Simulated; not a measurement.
Ionisation ladder of neodymium, from Nd XXXII to Nd XXXIX. Each ion is in the ground configuration listed by NIST, and IE = E(next ion) - E(this ion). Method: Dirac Kohn-Sham, PBE, spin-unpolarised, spherical densities, finite nucleus; open shells fill j = l - 1/2 first; Fermi nuclear charge, rms radius 4.9123 fm; computed with a radial shooting solver on a logarithmic mesh with Libxc functionals.

| species | configuration | E (hartree) | IE, Delta-SCF (eV) | -e(HOMO) (eV) | HOMO | <r> HOMO (bohr) | IE, NIST (eV) | kind | error (eV) |
|---|---|---|---|---|---|---|---|---|---|
| Nd XXXII | [Ar] 3d10 4s1 | -9112.9047 | 1243.2 | 1221.8 | 4s1/2 | 0.531 | 1238.4 | semi-emp. | +4.7 |
| Nd XXXIII | [Ar] 3d10 | -9067.2193 | 2133.9 | 2086.5 | 3d5/2 | 0.235 | 2134 | theory | -0.1 |
| Nd XXXIV | [Ar] 3d9 | -8988.8015 | 2229.5 | 2181.4 | 3d5/2 | 0.233 | 2224 | theory | +5.5 |
| Nd XXXV | [Ar] 3d8 | -8906.8688 | 2326.7 | 2277.8 | 3d5/2 | 0.230 | 2321 | theory | +5.7 |
| Nd XXXVI | [Ar] 3d7 | -8821.3659 | 2425.3 | 2375.7 | 3d5/2 | 0.228 | 2425 | theory | +0.3 |
| Nd XXXVII | [Ar] 3d6 | -8732.2382 | 2525.4 | 2475.1 | 3d5/2 | 0.226 | 2525 | theory | +0.4 |
| Nd XXXVIII | [Ar] 3d5 | -8639.4322 | 2626.9 | 2575.9 | 3d5/2 | 0.224 | 2627 | theory | -0.1 |
| Nd XXXIX | [Ar] 3d4 | -8542.8947 | 2758.4 | 2706.0 | 3d3/2 | 0.218 | 2758 | theory | +0.4 |

Reference values: NIST Atomic Spectra Database (exp. = measured, semi-emp. = semi-empirical, theory = theoretical value adopted there). The ionisation energy per charge of the ion left behind rises most, in proportion, at Nd XXXIII ([Ar] 3d10), from 38.849 to 64.662 eV. Spin polarisation and multiplet splitting are left out, so open shells lie too high by an amount that depends on their filling.

Beside tabulated values, note that spin-unpolarised runs miss the spin-polarisation part of the exchange energy of open shells.

Cost: 9 timed runs behind this took 0.09 to 5.2 s of wall time each (median 0.1 s), on one thread (processor not recorded).
